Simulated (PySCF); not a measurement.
C₄H₄F₂O₂. Atoms are numbered in the order given.

```xyz
12

C     -0.5437     2.6432     0.0000
C      0.0297     1.2858     0.0000
C      1.2704     0.7957     0.0000
O      1.2225    -0.5813     0.0000
C     -0.1025    -0.9291     0.0000
F     -0.3916    -1.6743     1.0687
F     -0.3916    -1.6743    -1.0687
O     -0.8515     0.2198     0.0000
H      0.2579     3.3927     0.0000
H     -1.1749     2.7999     0.8888
H     -1.1749     2.7999    -0.8888
H      2.2493     1.2632     0.0000
```

Geometry: PBE0-D3(BJ)/def2-SVP. Other conformers were not sampled.

The numbers are results of PBE/def2-TZVP run with PySCF, not measurements.

Atomic charges (e):

| atom | IAO | Mulliken | meta-Löwdin | Löwdin |
|---|---|---|---|---|
| C1 | -0.44 | -0.35 | -0.36 | -0.26 |
| C2 | 0.14 | 0.13 | 0.14 | -0.32 |
| C3 | -0.05 | -0.09 | -0.03 | -0.26 |
| O4 | -0.31 | -0.17 | -0.30 | 0.31 |
| C5 | 0.84 | 0.37 | 0.80 | -0.80 |
| F6 | -0.27 | -0.13 | -0.26 | 0.22 |
| F7 | -0.27 | -0.13 | -0.26 | 0.22 |
| O8 | -0.32 | -0.19 | -0.31 | 0.33 |
| H9 | 0.17 | 0.13 | 0.14 | 0.14 |
| H10 | 0.17 | 0.14 | 0.14 | 0.14 |
| H11 | 0.17 | 0.14 | 0.14 | 0.14 |
| H12 | 0.18 | 0.14 | 0.15 | 0.14 |

Question: Give the Mayer and Wiberg (Löwdin basis) orders of the bonds. (The exact figures need the calculation; the answer reports its results.)

Answer: 
| bond | Mayer | Wiberg |
|---|---|---|
| C1–C2 | 0.99 | 1.32 |
| C2–C3 | 1.80 | 1.89 |
| C3–O4 | 1.03 | 1.47 |
| O4–C5 | 1.16 | 1.52 |
| C5–F6 | 1.22 | 1.79 |
| C5–F7 | 1.22 | 1.79 |
| C2–O8 | 1.02 | 1.42 |
| C5–O8 | 1.15 | 1.51 |
| C1–H9 | 0.97 | 0.88 |
| C1–H10 | 0.95 | 0.88 |
| C1–H11 | 0.95 | 0.88 |
| C3–H12 | 0.95 | 0.87 |
